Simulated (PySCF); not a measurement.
PySCF input (PBE/def2-TZVPD):

```python
from pyscf import gto, scf, dft

mol = gto.M(
    atom='''
    In    0.00000000    0.00000000    0.00000000
    ''',
    basis='def2-tzvpd',
    ecp='def2-tzvp',
    charge=0,
    spin=1,
    symmetry='D2h',
    verbose=4,
)

mf = dft.UKS(mol, xc='pbe').density_fit(auxbasis='def2-universal-jkfit')
mf.grids.level = 3
mf.conv_tol = 1e-9
mf.max_cycle = 100
mf.max_memory = 1500
mf.kernel()
if not mf.converged:
    mf = mf.newton()
    mf.kernel(mf.make_rdm1())
mf.analyze()
```

Output from the end of the SCF, cut off partway through the beta orbital list:

```
Extra cycle  E= -190.117472588222  delta_E= 8.53e-14  |g|= 2.52e-07  |ddm|= 1.94e-06
converged SCF energy = -190.117472588222  <S^2> = 0.75179019  2S+1 = 2.0017894
**** SCF Summaries ****
Total Energy =                        -190.117472588222313
Nuclear Repulsion Energy =               0.000000000000000
One-electron Energy =                 -334.705123705869767
Two-electron Energy =                  144.587651117647454
Two-electron Coulomb Energy =          161.251375127304442
DFT Exchange-Correlation Energy =      -16.663724009656974
HOMO-LUMO gap [eV] =                     0.193345768646890
Wave-function symmetry = B1u
alpha occupancy for each irrep:     Ag  B1g  B2g  B3g   Au  B1u  B2u  B3u
                                     4    1    1    1    0    2    1    1
beta  occupancy for each irrep:     Ag  B1g  B2g  B3g   Au  B1u  B2u  B3u
                                     4    1    1    1    0    1    1    1
**** MO energy ****
alpha MO #1 (Ag #1), energy= -4.47401254273682 occ= 1
alpha MO #2 (B2u #1), energy= -2.91699047643211 occ= 1
alpha MO #3 (B3u #1), energy= -2.91699047643211 occ= 1
alpha MO #4 (B1u #1), energy= -2.90776123443808 occ= 1
alpha MO #5 (Ag #2), energy= -0.682981238711771 occ= 1
alpha MO #6 (B1g #1), energy= -0.682981238849708 occ= 1
alpha MO #7 (B2g #1), energy= -0.675492924596954 occ= 1
alpha MO #8 (B3g #1), energy= -0.675492924596956 occ= 1
alpha MO #9 (Ag #3), energy= -0.672687631776058 occ= 1
alpha MO #10 (Ag #4), energy= -0.309575022509245 occ= 1
alpha MO #11 (B1u #2), energy= -0.103270615638565 occ= 1
alpha MO #12 (B2u #2), energy= -0.0961652896362519 occ= 0
alpha MO #13 (B3u #2), energy= -0.0961652896362502 occ= 0
alpha MO #14 (Ag #5), energy= -0.00847196927673188 occ= 0
alpha MO #15 (B2g #2), energy= 0.0351749937251755 occ= 0
alpha MO #16 (B3g #2), energy= 0.0351749937251756 occ= 0
alpha MO #17 (Ag #6), energy= 0.0390995460589561 occ= 0
alpha MO #18 (B1g #2), energy= 0.0430627940599776 occ= 0
alpha MO #19 (Ag #7), energy= 0.0430876759843288 occ= 0
alpha MO #20 (B1u #3), energy= 0.0575580905657906 occ= 0
alpha MO #21 (B2u #3), energy= 0.0629386573819222 occ= 0
alpha MO #22 (B3u #3), energy= 0.0629386573819155 occ= 0
alpha MO #23 (B2g #3), energy= 0.20524465036544 occ= 0
alpha MO #24 (B3g #3), energy= 0.205244650365441 occ= 0
alpha MO #25 (Ag #8), energy= 0.205418850781972 occ= 0
alpha MO #26 (B1g #3), energy= 0.215701155599548 occ= 0
alpha MO #27 (Ag #9), energy= 0.215715875338109 occ= 0
alpha MO #28 (Ag #10), energy= 0.226042397073121 occ= 0
alpha MO #29 (B1u #4), energy= 0.480961785132253 occ= 0
alpha MO #30 (B2u #4), energy= 0.48297572163612 occ= 0
alpha MO #31 (B3u #4), energy= 0.482975721636125 occ= 0
alpha MO #32 (Au #1), energy= 0.658160030619555 occ= 0
alpha MO #33 (B1u #5), energy= 0.658160030881731 occ= 0
alpha MO #34 (B2u #5), energy= 0.65930169359966 occ= 0
alpha MO #35 (B3u #5), energy= 0.659301693599661 occ= 0
alpha MO #36 (B1u #6), energy= 0.659886025007359 occ= 0
alpha MO #37 (B2u #6), energy= 0.663761035417822 occ= 0
alpha MO #38 (B3u #6), energy= 0.663761035417822 occ= 0
alpha MO #39 (B2g #4), energy= 0.97290025713062 occ= 0
alpha MO #40 (B3g #4), energy= 0.972900257130624 occ= 0
alpha MO #41 (B1g #4), energy= 0.973079812256159 occ= 0
alpha MO #42 (Ag #11), energy= 0.973082200855275 occ= 0
alpha MO #43 (Ag #12), energy= 0.975525924196553 occ= 0
alpha MO #44 (B2u #7), energy= 2.09368925135965 occ= 0
alpha MO #45 (B3u #7), energy= 2.09368925135964 occ= 0
alpha MO #46 (Au #2), energy= 2.09870450644032 occ= 0
alpha MO #47 (B1u #7), energy= 2.09870450637546 occ= 0
alpha MO #48 (B2u #8), energy= 2.10307125530193 occ= 0
alpha MO #49 (B3u #8), energy= 2.10307125530193 occ= 0
alpha MO #50 (B1u #8), energy= 2.10460363272943 occ= 0
alpha MO #51 (Ag #13), energy= 2.52107760040868 occ= 0
alpha MO #52 (Ag #14), energy= 37.3943293510198 occ= 0
alpha MO #53 (B2u #9), energy= 38.6149920890484 occ= 0
alpha MO #54 (B3u #9), energy= 38.6149920890484 occ= 0
alpha MO #55 (B1u #9), energy= 38.6166208956611 occ= 0
alpha MO #56 (Ag #15), energy= 124.979837771248 occ= 0
beta  MO #1 (Ag #1), energy= -4.47352352162279 occ= 1
beta  MO #2 (B2u #1), energy= -2.91703889124552 occ= 1
beta  MO #3 (B3u #1), energy= -2.91703889124552 occ= 1
beta  MO #4 (B1u #1), energy= -2.90594167691784 occ= 1
beta  MO #5 (Ag #2), energy= -0.682655499140749 occ= 1
beta  MO #6 (B1g #1), energy= -0.682655499152922 occ= 1
beta  MO #7 (B2g #1), energy= -0.671896591053997 occ= 1
beta  MO #8 (B3g #1), energy= -0.671896591054001 occ= 1
beta  MO #9 (Ag #3), energy= -0.66851636170269 occ= 1
beta  MO #10 (Ag #4), energy= -0.291459446571362 occ= 1
beta  MO #11 (B2u #2), energy= -0.0848943340836184 occ= 0
beta  MO #12 (B3u #2), energy= -0.0848943340836152 occ= 0
beta  MO #13 (B1u #2), energy= -0.062568061729392 occ= 0
beta  MO #14 (Ag #5), energy= 0.0116048472963319 occ= 0
beta  MO #15 (Ag #6), energy= 0.0551021361425033 occ= 0
beta  MO #16 (B1g #2), energy= 0.0551021360251586 occ= 0
beta  MO #17 (B2g #2), energy= 0.062431918013432 occ= 0
beta  MO #18 (B3g #2), energy= 0.0624319180134327 occ= 0
beta  MO #19 (Ag #7), energy= 0.0657566215501246 occ= 0
beta  MO #20 (B2u #3), energy= 0.078244164549595 occ= 0
beta  MO #21 (B3u #3), energy= 0.078244164549595 occ= 0
beta  MO #22 (B1u #3), energy= 0.0917716162842521 occ= 0
beta  MO #23 (Ag #8), energy= 0.22413514795459 occ= 0
beta  MO #24 (B1g #3), energy= 0.224135147870177 occ= 0
beta  MO #25 (Ag #9), energy= 0.234535222280705 occ= 0
beta  MO #26 (B2g #3), energy= 0.236073817130801 occ= 0
beta  MO #27 (B3g #3), energy= 0.236073817130801 occ= 0
beta  MO #28 (Ag #10), energy= 0.247396485700738 occ= 0
beta  MO #29 (B2u #4), energy= 0.491985772020095 occ= 0
beta  MO #30 (B3u #4), energy= 0.4919857720201 occ= 0
beta  MO #31 (B1u #4), energy= 0.510971322328125 occ= 0
beta  MO #32 (B2u #5), energy= 0.666625770920791 occ= 0
beta  MO #33 (B3u #5), energy= 0.666625770920791 occ= 0
beta  MO #34 (Au #1), energy= 0.682374080538457 occ= 0
beta  MO #35 (B1u #5), energy= 0.682374080574987 occ= 0
beta  MO #36 (B2u #6), energy= 0.692912062725617 occ= 0
beta  MO #37 (B3u #6), energy= 0.692912062725621 occ= 0
beta  MO #38 (B1u #6), energy= 0.696390945371145 occ= 0
beta  MO #39 (Ag #11), energy= 0.9773276593986 occ= 0
beta  MO #40 (B1g #4), energy= 0.977327659400167 occ= 0
beta  MO #41 (B2g #4), energy= 0.994131580722595 occ= 0
beta  MO #42 (B3g #4), energy= 0.994131580722597 occ= 0
beta  MO #43 (Ag #12), energy= 1.0001892420875 occ= 0
beta  MO #44 (B2u #7), energy= 2.09457105395139 occ= 0
beta  MO #45 (B3u #7), energy= 2.09457105395139 occ= 0
beta  MO #46 (Au #2), energy= 2.1059632699165 occ= 0
```
